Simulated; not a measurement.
Species: Ts. Configuration: [Rn] 5f14 6d9 7s2 7p6 (a chosen configuration; the ground configuration is not known). Calculated with a radial shooting solver on a logarithmic mesh with Libxc functionals: scalar-relativistic Kohn-Sham, PBE, spin-polarised, spherical densities, point nucleus; open shells are filled with parallel spins first (spin-orbit coupling, left out, can overturn this in heavy ions).

Normalised radial functions P(r) = r R(r), r in bohr:

r	6p down	7p up	7p down
0.0009489	0.0076	0.0026	0.0026
0.001105	0.0096	0.0032	0.0032
0.001296	0.0121	0.0041	0.0041
0.001521	0.0153	0.0052	0.0051
0.001785	0.0193	0.0066	0.0065
0.002078	0.0241	0.0082	0.0081
0.002439	0.0303	0.0103	0.0102
0.002862	0.0380	0.0129	0.0127
0.003332	0.0470	0.0159	0.0157
0.00391	0.0585	0.0198	0.0196
0.004588	0.0725	0.0246	0.0243
0.005385	0.0892	0.0302	0.0299
0.006268	0.1078	0.0365	0.0361
0.007356	0.1303	0.0442	0.0436
0.008633	0.1556	0.0527	0.0521
0.01013	0.1829	0.0619	0.0612
0.01179	0.2094	0.0709	0.0701
0.01384	0.2359	0.0799	0.0790
0.01624	0.2575	0.0872	0.0862
0.01906	0.2697	0.0913	0.0903
0.02219	0.2675	0.0905	0.0895
0.02604	0.2445	0.0827	0.0817
0.03056	0.1949	0.0659	0.0651
0.03557	0.1202	0.0405	0.0400
0.04174	0.0141	0.0045	0.0045
0.04899	-0.1109	-0.0378	-0.0374
0.05749	-0.2354	-0.0799	-0.0790
0.06692	-0.3268	-0.1108	-0.1095
0.07853	-0.3622	-0.1224	-0.1210
0.09216	-0.3065	-0.1031	-0.1019
0.1082	-0.1504	-0.0498	-0.0492
0.1259	0.0681	0.0245	0.0242
0.1478	0.3097	0.1061	0.1048
0.1734	0.4713	0.1596	0.1577
0.2019	0.4696	0.1568	0.1550
0.2369	0.2676	0.0855	0.0845
0.278	-0.0910	-0.0379	-0.0374
0.3262	-0.4675	-0.1636	-0.1617
0.3798	-0.6794	-0.2280	-0.2253
0.4457	-0.6207	-0.1938	-0.1915
0.523	-0.2591	-0.0552	-0.0546
0.6137	0.2832	0.1353	0.1337
0.7145	0.7857	0.2888	0.2854
0.8384	1.1320	0.3490	0.3448
0.9839	1.2122	0.2707	0.2675
1.155	1.0583	0.0713	0.0708
1.344	0.7925	-0.1764	-0.1736
1.577	0.4990	-0.4279	-0.4224
1.851	0.2672	-0.6112	-0.6053
2.155	0.1263	-0.6945	-0.6904
2.529	0.0480	-0.6871	-0.6860
2.968	0.0149	-0.6042	-0.6058
3.483	0.0037	-0.4782	-0.4818
4.054	0.0008	-0.3488	-0.3530
4.758	0.0001	-0.2270	-0.2309
5.583	0.0000	-0.1331	-0.1362
6.552	0.0000	-0.0693	-0.0715
7.628	0.0000	-0.0328	-0.0340
8.951	0.0000	-0.0127	-0.0134

6p down: eigenvalue -106.78 eV, 4 radial nodes at r = 0.0425, 0.120, 0.268, 0.566 bohr, <r> = 1.02 bohr, 90 % of the charge inside 1.44 bohr. 7p up: eigenvalue -7.082 eV, 5 radial nodes at r = 0.0425, 0.120, 0.266, 0.549, 1.21 bohr, <r> = 2.73 bohr, 90 % of the charge inside 4.03 bohr. 7p down: eigenvalue -6.966 eV, 5 radial nodes at r = 0.0425, 0.120, 0.266, 0.549, 1.21 bohr, <r> = 2.75 bohr, 90 % of the charge inside 4.06 bohr.

The run behind this needed 0.56 s on one thread of Arm Neoverse N1. The host was shared, so the time is rough.
